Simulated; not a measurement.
```yaml
crystal:
  periodic: [false, false, false]
  atoms:
    - {symbol: Na, position_ang: [-0.734003, -1.883093, 0.674711]}
    - {symbol: Na, position_ang: [1.341045, 1.653011, 0.095915]}
    - {symbol: Se, position_ang: [-0.607052, 0.230092, -0.770636]}
basis:
  gaussian: {orbitals: "6-31G*"}
hamiltonian: {xc: {name: HF}}
correlation: {method: mp2, frozen_orbitals: {Na: 9}}
scf: {omitted_lower_state_checks: [starts]}
```

```sh
$ dft run in.yaml --threads 4 --pin off --events-out ev --progress --plain --max-ram 3916MiB
```

It prints (some lines left out):

```
Functional definition: HF
Error: "frozen_orbitals" has no count for Se
```

Task: What is wrong with this run?

Result: Frozen orbitals are typed for one element alone, and the program wants a count for each (the count typed has to fit that element's core, too). The input was rejected before any iteration.

Cost: the run behind this (3 atoms in its input) lasted 0.05 s of wall time on 4 threads of Arm Neoverse V1. The host was shared, so the time is rough. The program was a development build.
